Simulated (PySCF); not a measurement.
## Deuteron quadrupole couplings in `C=C[SiH2][C@@](C)(Cl)CF`

Species: C5H10ClFSi.
Cartesian coordinates in Å at the GFN2-xTB level; atoms count from 1:
```
atom  x, y, z in Å
C1     2.9963   -0.3913   -0.4036
C2     2.0965    0.3995    0.1607
Si3    0.4571    0.8814   -0.6217
C4    -0.9210    0.1676    0.5279
C5    -0.8278   -1.3359    0.7043
Cl6   -0.6998    0.9500    2.1343
C7    -2.3103    0.5741    0.0669
F8    -2.4976    0.1741   -1.2348
H9     3.9263   -0.6499    0.0798
H10    2.8406   -0.8185   -1.3808
H11    2.3116    0.8020    1.1437
H12    0.2818    2.3361   -0.6287
H13    0.2880    0.2893   -1.9476
H14    0.1637   -1.6216    1.0479
H15   -1.5635   -1.6966    1.4229
H16   -1.0161   -1.8132   -0.2555
H17   -2.4356    1.6607    0.0844
H18   -3.0989    0.0984    0.6616
```

Level: PBE0/pcSseg-1 (PySCF, non-relativistic); Q(2H) = 0.00286 b; rigid geometry, the same for H and D, with no vibrational averaging.

**Question.** Rank these positions by the coupling χzz of a deuteron there, largest first.
A. H14 (methyl hydrogen)
B. H12 (Si–H hydrogen)
C. H9 (vinylic hydrogen)
D. H17 (methylene hydrogen)
E. H11 (vinylic hydrogen)

**Answer.** C (222 kHz), E (218 kHz), A (209 kHz), D (193 kHz), B (108 kHz).

**Question.** Give the electric field gradient Vzz (the principal value of largest size), its asymmetry and the 2H coupling at each hydrogen.

**Answer.** 
```json
{"atom": "H9", "bonded to": "C1", "bond length (Å)": "1.080", "Vzz (au)": "0.3306", "η": "0.03", "χzz (kHz)": "222"}
{"atom": "H10", "bonded to": "C1", "bond length (Å)": "1.078", "Vzz (au)": "0.3323", "η": "0.04", "χzz (kHz)": "223"}
{"atom": "H11", "bonded to": "C2", "bond length (Å)": "1.084", "Vzz (au)": "0.3242", "η": "0.04", "χzz (kHz)": "218"}
{"atom": "H12", "bonded to": "Si3", "bond length (Å)": "1.465", "Vzz (au)": "0.1611", "η": "0.01", "χzz (kHz)": "108"}
{"atom": "H13", "bonded to": "Si3", "bond length (Å)": "1.462", "Vzz (au)": "0.1633", "η": "0.01", "χzz (kHz)": "110"}
{"atom": "H14", "bonded to": "C5", "bond length (Å)": "1.088", "Vzz (au)": "0.3104", "η": "0.03", "χzz (kHz)": "209"}
{"atom": "H15", "bonded to": "C5", "bond length (Å)": "1.090", "Vzz (au)": "0.3088", "η": "0.03", "χzz (kHz)": "207"}
{"atom": "H16", "bonded to": "C5", "bond length (Å)": "1.088", "Vzz (au)": "0.3102", "η": "0.03", "χzz (kHz)": "208"}
{"atom": "H17", "bonded to": "C7", "bond length (Å)": "1.094", "Vzz (au)": "0.2871", "η": "0.06", "χzz (kHz)": "193"}
{"atom": "H18", "bonded to": "C7", "bond length (Å)": "1.096", "Vzz (au)": "0.2852", "η": "0.06", "χzz (kHz)": "192"}
```

**Question.** Average by the element that carries the hydrogen.

**Answer.** on C: 209 kHz over 8 positions, mean bond length 1.087 Å; on Si: 109 kHz over 2 positions, mean bond length 1.464 Å.

**Question.** How does χzz go with the bond length over the 8 C–H bonds?

**Answer.** A straight-line fit has a slope of -18.2 kHz for each 0.01 Å, with a correlation coefficient of -0.98, over lengths from 1.078 to 1.096 Å. The longer bonds have the smaller couplings here.

One conformer (not necessarily the lowest) at the GFN2-xTB geometry, without solvent, vibrations or thermal averaging. GFN2-xTB bond lengths can be off by several hundredths of an ångström, more for odd bonds, and the gradients follow them. With a basis this small, the couplings can be 20 % off.

The PBE0/pcSseg-1 NMR shielding run behind this (18 atoms in its input) needed 33 s on one thread of Arm Neoverse V1, with a peak memory of 0.92 GiB. The host was shared with other jobs.
